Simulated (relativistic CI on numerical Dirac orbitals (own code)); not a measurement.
C to Fl: a trend down a group

These numbers are calculated, not measured: Dirac-Coulomb-Breit CI, orbitals from a KLI potential per configuration, model QED (radiative potential, 1s self-energy scaled to tabulated hydrogen-like ionisation energies), unscaled Slater integrals (own radial code, finite nucleus).

Each species is treated in one configuration, given outside its closed core. Radial values are for the open shell of highest l, unscaled and averaged over j; ζ includes the Breit term. Labels give the leading LS character, summed over repeated terms.

```
Ion  Configuration  Its lowest level  LS weight (%)  g_J  g√(J(J+1))  Next level  E (cm⁻¹)  ⟨r⟩ (bohr)  ⟨r²⟩ (bohr²)
  C            2p²               ³P0            100             0.00         ³P1    16.302       1.766         4.008
 Si            3p²               ³P0            100             0.00         ³P1    77.969       2.816          9.47
 Ge            4p²               ³P0            100             0.00         ³P1     517.9       2.931         10.19
 Sn            5p²                 ?              ?    ?           ?           ?         ?           ?             ?
 Pb            6p²               ³P0             89             0.00         ³P1      7017       3.393         13.46
 Fl            7p²               ³P0             75             0.00         ³P1     26659       3.549         15.02
```

(1) Fill in the row of Sn.

With one configuration, terms of near-neutral atoms and ions can be 10 to 25 % off, and close levels can change places.

Answers

(1) Its lowest level ³P0; LS weight (%) 98; g√(J(J+1)) 0.00; Next level ³P1; E (cm⁻¹) 1509.6; ⟨r⟩ (bohr) 3.297; ⟨r²⟩ (bohr²) 12.69.

Run times: 6 timed runs behind this took 0.09 to 0.34 s of wall time each (median 0.16 s), on one thread (processor not recorded).
